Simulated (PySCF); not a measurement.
CH₃Mg, doublet, geometry from GFN2-xTB (such geometries of metal compounds can be far from the true shape) (the spin is typed, not shown lowest). Base run: PySCF with CASSCF(5,7)/6-31G*.

PySCF was given this input:
```python
from pyscf import gto, scf, mcscf
import numpy

mol = gto.Mole()
mol.atom = '''
    Mg   -0.69844116   -0.41544249   -0.56530309
    C     0.83911434    0.49911685    0.67916091
    H     1.38690743   -0.26111309    1.24713351
    H     0.39746036    1.20199386    1.39437093
    H     1.56224005    1.04972799    0.06716722
'''
mol.basis = '6-31g*'
mol.spin = 1
mol.verbose = 4
mol.build()

mf = scf.ROHF(mol)
mf.kernel()
mc = mcscf.CASSCF(mf, 7, 5)
mc.fix_spin_(ss=0.75)
mc.kernel()
occ = numpy.linalg.eigvalsh(mc.fcisolver.make_rdm1(mc.ci, mc.ncas, mc.nelecas))[::-1]
ss = mc.fcisolver.spin_square(mc.ci, mc.ncas, mc.nelecas)[0]
print('natural occupations', occ.round(4), ' <S^2>', round(ss, 4))
```

Variants of this job, named by their change:

```json
[
 {"change": "base", "ΔE vs base (kcal/mol)": "0.000", "natural occupations": "1.97 1.97 1.00 0.03 0.02 0.01 0.00", "<S^2> of the state": "0.75", "outcome": "converged"},
 {"change": "orbitals = fixed (CASCI); correction = SC-NEVPT2", "ΔE vs base (kcal/mol)": "(withheld)", "natural occupations": "2.00 1.99 1.00 0.00 0.00 0.00 0.00", "<S^2> of the state": "0.75", "outcome": "converged"},
 {"change": "orbitals = fixed (CASCI)", "ΔE vs base (kcal/mol)": "(withheld)", "natural occupations": "2.00 1.99 1.00 0.00 0.00 0.00 0.00", "<S^2> of the state": "0.75", "outcome": "converged"},
 {"change": "active space = 5 electrons, 5 orbitals", "ΔE vs base (kcal/mol)": "8.03", "natural occupations": "1.98 1.97 1.00 0.03 0.02", "<S^2> of the state": "0.75", "outcome": "converged"},
 {"change": "active space = 9 electrons, 8 orbitals", "ΔE vs base (kcal/mol)": "-4.25", "natural occupations": "2.00 1.98 1.98 1.97 1.00 0.03 0.02 0.02", "<S^2> of the state": "0.75", "outcome": "converged"},
 {"change": "conv_tol = 1e-5", "ΔE vs base (kcal/mol)": "0.000", "natural occupations": "1.97 1.97 1.00 0.03 0.02 0.01 0.00", "<S^2> of the state": "0.75", "outcome": "converged"},
 {"change": "state_average = 2 states", "ΔE vs base (kcal/mol)": "-", "natural occupations": "-", "<S^2> of the state": "-", "outcome": "not converged"},
 {"change": "fix_spin_ = off", "ΔE vs base (kcal/mol)": "0.000", "natural occupations": "1.97 1.97 1.00 0.03 0.02 0.01 0.00", "<S^2> of the state": "0.75", "outcome": "converged"},
 {"change": "active space = 7 electrons, 8 orbitals", "ΔE vs base (kcal/mol)": "(withheld)", "natural occupations": "(withheld)", "<S^2> of the state": "0.75", "outcome": "converged"},
 {"change": "solver = newton", "ΔE vs base (kcal/mol)": "0.000", "natural occupations": "1.97 1.97 1.00 0.03 0.02 0.01 0.00", "<S^2> of the state": "0.75", "outcome": "converged"},
 {"change": "active space = 5 electrons, 6 orbitals", "ΔE vs base (kcal/mol)": "3.66", "natural occupations": "1.98 1.97 1.00 0.03 0.02 0.01", "<S^2> of the state": "0.75", "outcome": "converged"}
]
```

Task: Fill in the missing entries.

Result: 
- orbitals = fixed (CASCI); correction = SC-NEVPT2, ΔE vs base (kcal/mol): -65.0
- orbitals = fixed (CASCI), ΔE vs base (kcal/mol): 29.08
- active space = 7 electrons, 8 orbitals, ΔE vs base (kcal/mol): -12.07
- active space = 7 electrons, 8 orbitals, natural occupations: 1.98 1.97 1.97 1.00 0.03 0.02 0.02 0.01

Active orbitals are taken around the Fermi level unless the row says otherwise; CASSCF can end in different local minima, and two programs can end on different orbitals. State-averaged rows give the lowest state.

Open shells are given as the SCF converged; they aren't shown to be the lowest states, and a large step between rows can be another state.
